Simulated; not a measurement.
Compare A (`O[SiH2]C[SiH2]F`) with its isomer B (`CO[SiH2][SiH2]F`).

Computed with an electronic-structure code on PBE0-D4/def2-TZVP structures; ΔE is electronic, products minus reactants. CCSD(T)/CBS is the MP2 limit (def2-TZVPP, def2-QZVPP) plus CCSD(T) − MP2 in def2-TZVPP, frozen cores. Functionals use def2-TZVPP. B3LYP here is the variant with VWN-RPA as its local correlation; programs differ in this. One conformer a species, not always the lowest.

Question: Which isomer does CCSD(T)/CBS put lower? Give the gap. (Best estimate.)

Answer: Computed: A, by 131.7 kJ/mol.

Question: Give E(B) − E(A) in kJ/mol with CCSD/def2-TZVPP, PBE0-D4, PBE-D4, B3LYP, B2PLYP, CCSD(T)/def2-TZVPP, HF/def2-TZVPP. (Estimate.)

Answer: Computed: CCSD/def2-TZVPP 128.3, PBE0-D4 119.5, PBE-D4 112.0, B3LYP 115.0, B2PLYP 124.7, CCSD(T)/def2-TZVPP 128.8, HF/def2-TZVPP 119.2. None reverses the order clearly.

Largest T1 diagnostic: 0.012.

From PBE to PBE0 (25 % exact exchange), in def2-TZVPP and without D4, E(B) − E(A) moves by +7.8 kJ/mol. In def2-TZVPP, CCSD(T) changes the Hartree–Fock value by +9.6 kJ/mol (the triples alone add +0.5 kJ/mol) and MP2 changes it by +23.2 kJ/mol.

Wall-clock times of runs on species here (12 atoms): PBE-D4/def2-TZVPP single point (2 runs), 1.8 to 2.8 s each; CCSD(T)/def2-TZVPP single point (2 runs), 76 s to 3.4 min each. They ran on 4 threads of Arm Neoverse V1 or Intel Xeon 6975P-C. The hosts were shared, and the program was a development build.
